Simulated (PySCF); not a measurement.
# MP2, SCS-MP2 and SOS-MP2 from spin components

System: H₃BClF₂N (SMILES FB(F)Cl.N), singlet, at a GFN2-xTB geometry. Level: MP2/def2-SVP (PySCF). Sums are taken with unrounded values, so a last digit can differ.

PySCF was given this input:
```python
from pyscf import gto, scf, mp

mol = gto.M(
    atom='''
B     0.22600591    0.21040067    0.20681050
F     0.35233987    1.54360372    0.02260984
F     0.72285462   -0.20334995    1.39398515
Cl   -1.41188679   -0.46823370   -0.21518980
N     1.26048615   -0.47541875   -0.94587341
H     1.25023407   -1.48661111   -0.82833402
H     2.20069894   -0.10981192   -0.80199388
H     0.92095964   -0.22996029   -1.87373899
''',
    basis='def2-svp',
    verbose=4,
    max_memory=1800,
)

mf = scf.RHF(mol)
mf.kernel()

pt = mp.MP2(mf, frozen=9)
pt.kernel()
print('E(MP2) = %.10f' % pt.e_tot)
```

It gave an SCF energy of -739.094872 Eh, a same-spin correlation energy of -0.206491 Eh and an opposite-spin one of -0.565305 Eh.

Problem. Work out the MP2, SCS-MP2 (6/5 and 1/3) and SOS-MP2 (1.3 and 0) correlation and total energies.

Solution. MP2: -0.565305 + (-0.206491) = -0.771796 Eh, total -739.866668 Eh, as the program printed. SCS-MP2: 1.2 × (-0.565305) + (-0.206491)/3 = -0.747197 Eh, total -739.842069 Eh. SOS-MP2: 1.3 × (-0.565305) = -0.734897 Eh, total -739.829769 Eh. Opposite spins carry 73 % of the MP2 correlation; same-spin pairs are already kept apart by exchange.
